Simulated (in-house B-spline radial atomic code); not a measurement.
Configurations of Am, with energies counted from [Rn] (5f5/2)6 (5f7/2)1 7s2. Method: Dirac-Hartree-Fock, average of each configuration as written, Fermi nucleus of rms radius 5.9048 fm. Calculated with a radial B-spline atomic code at the basis-set limit. Energies include first-order Breit, QED and recoil terms.

Occupations are held fixed; configurations that lie above the ionisation limit could autoionise.

```csv
configuration,E - E(ref) (eV),highest orbital,its <r> (bohr)
[Rn] (5f5/2)4 (5f7/2)3 7s1 (11d5/2)1,8.8633,11d5/2,79.98
[Rn] (5f5/2)3 (5f7/2)4 7s1 (8d3/2)1,9.6753,8d3/2,26
[Xe] 4f14 (5d3/2)4 (5d5/2)5 (5f5/2)5 (5f7/2)2 6s2 6p6 7s2 (9p3/2)1,116.06,9p3/2,25.71
[Xe] 4f14 (5d3/2)4 (5d5/2)5 (5f5/2)5 (5f7/2)2 (5g9/2)1 6s2 6p6 7s2,116.29,5g9/2,27.5
[Xe] 4f14 (5d3/2)4 (5d5/2)5 (5f7/2)7 6s2 6p6 7s2 10s1,124.76,10s1/2,32.17
```

**Question.** Order these further configurations by energy, lowest first.
A. [Rn] (5f5/2)1 (5f7/2)6 7s2
B. [Rn] (5f5/2)3 (5f7/2)4 7s2
C. [Rn] (5f5/2)1 (5f7/2)6 7s1 (8p3/2)1
D. [Rn] (5f5/2)5 (5f7/2)2 7s2
E. [Rn] (5f5/2)1 (5f7/2)6 7s1 (7d5/2)1

**Answer.** D (2.3167 eV), B (5.3838 eV), A (6.3313 eV), C (10.053 eV), E (10.132 eV).

Run times: 11 timed runs behind this took 3.1 to 14 s of wall time each (median 6.5 s), on one thread (processor not recorded).
